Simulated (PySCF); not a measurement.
Someone meant to run CASSCF(6,5)/6-31G run with PySCF on H₄FNO₂Si, singlet, at a GFN2-xTB geometry.

Here is a job for PySCF.
```python
from pyscf import gto, scf, mcscf
import numpy

mol = gto.Mole()
mol.atom = '''
    N    -1.62579543   -0.39223561    0.32389398
    Si    0.00678283   -0.01584632   -0.02667791
    O     0.15160035    1.19118861   -1.09394970
    O     0.87561401   -1.26695771   -0.55805838
    F     0.62124204    0.48100088    1.37992041
    H    -1.80161194   -0.95929876    1.13650394
    H    -2.21464231   -0.69352764   -0.43425094
    H    -0.26657387    2.02708298   -0.90986608
    H     1.75954311   -1.12961394   -0.88937291
'''
mol.basis = '6-31g'
mol.verbose = 3
mol.build()

mf = scf.RHF(mol)
mf.kernel()
mc = mcscf.CASSCF(mf, 58, 6)
mc.fix_spin_(ss=0.0)
mc.kernel()
occ = numpy.linalg.eigvalsh(mc.fcisolver.make_rdm1(mc.ci, mc.ncas, mc.nelecas))[::-1]
ss = mc.fcisolver.spin_square(mc.ci, mc.ncas, mc.nelecas)[0]
print('natural occupations', occ.round(4), ' <S^2>', round(ss, 4))
```

What the program printed (banner, timings and long lists left out):

```
converged SCF energy = -594.872835071043
Traceback (most recent call last):
  File "input.py", line 24, in <module>
  File "site-packages/pyscf/mcscf/mc1step.py", line 870, in kernel
  File "site-packages/pyscf/mcscf/casci.py", line 878, in check_sanity
AssertionError
```

Problem. Diagnose this run.

Solution. The active space reaches past the basis. The run stops with an error: `AssertionError`. Mend: 5 orbitals.
```diff
 mf.kernel()
-mc = mcscf.CASSCF(mf, 58, 6)
+mc = mcscf.CASSCF(mf, 5, 6)
 mc.fix_spin_(ss=0.0)
```
The mended run converges to -594.91818 Eh.
